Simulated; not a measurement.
Relaxation of FH8NOSi3 (14 atoms, charge 0, multiplicity 1), to a largest force component of 0.02 eV/Å in at most 50 steps.

Method: RKS B3LYP-D4/6-31G*.

```xyz
14
Properties=species:S:1:pos:R:3:forces:R:3
N -2.881 -0.101 -0.825 -1.88 0.91 -0.26
Si -1.336 0.533 -0.737 1.23 0.31 0.86
Si 0.159 -0.969 0.140 0.86 1.83 -1.55
F -0.221 -1.469 1.595 -0.50 -0.60 1.76
Si 2.184 0.179 0.281 1.63 -6.56 -2.15
O 2.178 1.330 1.518 -1.37 2.63 0.61
H -2.938 -0.910 -1.380 -0.39 -1.33 -0.81
H -3.236 -0.276 0.085 -0.77 -0.40 0.88
H -0.940 0.901 -2.080 0.46 0.26 -0.76
H -1.410 1.763 0.113 0.15 0.06 0.00
H 0.299 -2.159 -0.720 0.16 -0.24 -0.28
H 2.510 0.875 -0.966 -0.33 1.07 -0.27
H 2.202 2.155 0.970 0.38 0.76 2.41
H 2.379 1.002 2.424 0.39 1.30 -0.44
```

Problem. Where does it end, and by what steps?

Solution. The run ended unconverged. After 49 steps the energy has fallen by 2.867 eV; H7 moved furthest, 1.82 Å.

```csv
step,energy less start (eV),largest force component (eV/Å),accepted
0,0.0000,6.562,yes
2,-2.3222,1.031,yes
4,-2.6623,0.359,yes
6,-2.6850,0.221,yes
8,-2.7008,0.213,yes
10,-2.7108,0.157,yes
12,-2.7069,0.784,no
14,-2.7206,0.269,yes
16,-2.7234,0.227,yes
18,-2.7290,0.176,yes
20,-2.7390,0.307,yes
22,-2.7570,0.326,yes
24,-2.7702,0.130,yes
26,-2.7782,0.326,yes
28,-2.7842,0.087,yes
30,-2.7877,0.211,yes
32,-2.7927,0.175,yes
34,-2.8013,0.095,yes
36,-2.8102,0.274,yes
38,-2.8176,0.597,yes
40,-2.8339,0.240,yes
42,-2.8478,0.338,yes
44,-2.8430,0.273,no
46,-2.8608,0.267,yes
48,-2.8647,0.403,yes
49,-2.8669,0.219,yes
```

```xyz
14
Properties=species:S:1:pos:R:3
N -2.545 0.088 -0.319
Si -0.958 0.455 -0.872
Si 0.469 -1.205 0.010
F -0.475 -2.057 1.049
Si 2.441 -0.268 0.940
O 1.355 1.396 1.495
H -3.386 0.622 -0.496
H -2.694 -0.665 0.343
H -0.867 0.639 -2.351
H -0.488 1.820 -0.371
H 0.816 -2.142 -1.106
H 2.640 0.314 -0.474
H 0.707 1.721 0.825
H 1.933 2.138 1.745
```

Run time: 3.4 min on 2 threads of Intel(R) Xeon(R) Platinum 8488C (Sapphire Rapids) (shared host), peak memory 0.32 GiB.
